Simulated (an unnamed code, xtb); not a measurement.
**Two structures of C2H2LiNaSi**

Structure X is a singlet given by its coordinates and structure Y is a singlet given by its coordinates. Both are isolated molecules in the gas phase, relaxed with r2SCAN-D4/def2-SVP.

X (Å):

```yaml
atoms:
  - { symbol: C, position_ang: [-1.5589, 1.6038, 1.9507] }
  - { symbol: C, position_ang: [-0.3801, 1.2930, 1.5941] }
  - { symbol: Li, position_ang: [-0.5675, 3.2769, 1.1926] }
  - { symbol: Na, position_ang: [-1.5471, -0.6432, 2.4792] }
  - { symbol: Si, position_ang: [1.3338, 1.6240, 0.8902] }
  - { symbol: H, position_ang: [2.2740, 1.0881, 1.9537] }
  - { symbol: H, position_ang: [1.4887, 0.5783, -0.1984] }
```

Close contacts (Å): C1–C2 1.27, C1–Li3 2.09, C1–Na4 2.31, C2–Li3 2.03, C2–Na4 2.43, C2–Si5 1.88, Li3–Si5 2.54, Si5–H6 1.52, Si5–H7 1.52.

Y (Å):

```xyz
7

C     0.0213    1.2641    0.4862
C     0.1693    1.3004    1.8690
Li   -1.3453    2.5309    1.6946
Na    1.9811   -0.1310    2.4404
Si    0.0806    1.5688    3.5700
H    -0.5176    0.4451   -0.0224
H     0.6574    1.8675   -0.1854
```

Close contacts (Å): C1–C2 1.39, C1–Li3 2.22, C2–Li3 1.96, C2–Na4 2.38, C2–Si5 1.72, Li3–Si5 2.54, Na4–Si5 2.79, C1–H6 1.10, C1–H7 1.10.

Energies in hartree; the thermal terms are from r2SCAN-D4/def2-SVP harmonic frequencies (ideal gas, rigid rotor, one conformer each, 298.15 K, 1 atm) and include the zero-point energy:

```
                               X           Y
E, CCSD(T)/def2-TZVP  −535.811603  −535.812025
   zero-point energy     0.025757     0.032003
        H(298 K) − E     0.033739     0.039500
        G(298 K) − E    −0.005774     0.001363
```

Question: Work out ΔE, ΔE₀, ΔH and ΔG for X → Y in kcal/mol (1 Eh = 627.51 kcal/mol) and the equilibrium ratio [Y]/[X].

Answer: 1. ΔE = −535.812025 − (−535.811603) = −0.000422 Eh = −0.26 kcal/mol.
2. ΔE₀ = ΔE + ΔZPE = −0.000422 + (+0.006246) Eh = +3.65 kcal/mol.
3. ΔH = ΔE + (+0.005761) Eh = +3.35 kcal/mol.
4. ΔG = ΔE + (+0.007137) Eh = +4.21 kcal/mol, so ΔS = (ΔH − ΔG)/T = −12.1 J/(mol K).
5. kT = 0.9442 mEh, so K = [Y]/[X] = exp(−ΔG/kT) = exp(−7.11) ≈ 8.2 × 10^−4.

Structure X is favoured at this temperature, against the order of the electronic energies. An error of 1 kcal/mol in ΔG would change K by a factor of 5.4. Mirror images and further conformers aren't counted.

Other levels gave ΔE = −6.5 (r2SCAN-D4/def2-SVP); +12.2 (HF/def2-TZVP); −2.9 (MP2/def2-TZVP) kcal/mol. The correlated steps freeze 8 core orbitals; the last core shell of Li and Na is correlated, in a basis made for valence electrons. Programs: unnamed code.

The unnamed code was a development build.
